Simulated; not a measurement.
Task: These are the eigenvalues of the occupied orbitals of an atom or ion with whole-number occupations (Ry). All-electron calculation, scalar-relativistic Kohn-Sham, r2SCAN, spin-polarised, spherical densities, finite nucleus; meta-GGA in the generalised Kohn-Sham scheme; Fermi nuclear charge, rms radius of each element as measured or else 0.836 A^(1/3) + 0.57 fm. Program: a radial shooting solver on a logarithmic mesh with Libxc functionals.

1s up: -9619.609
1s down: -9619.604
2s up: -2135.343
2s down: -2132.249
2p up: -1823.796
2p down: -1821.134
3s up: -798.4539
3s down: -794.7648
3p up: -710.1148
3p down: -706.5222
3d up: -645.3123
4s up: -404.3773
4s down: -403.3645

Which element is it, and in what charge state? The configuration may be excited. Open shells, if any, are filled with parallel spins first.

Result: Z = 95, americium, charge +70: Am70+ in [Ar] 3d5 4s2. The list shows which subshells hold electrons but not how many an open one holds; the 1s level, -4809.8 hartree, gives Z - s = 98.1 by -(Z - s)^2/2, which with screening and relativity narrows Z to a few neighbours, and the depths of the outer levels then fix element, charge and occupations together.

The run behind this needed 0.17 s of wall time on one thread (processor not recorded).
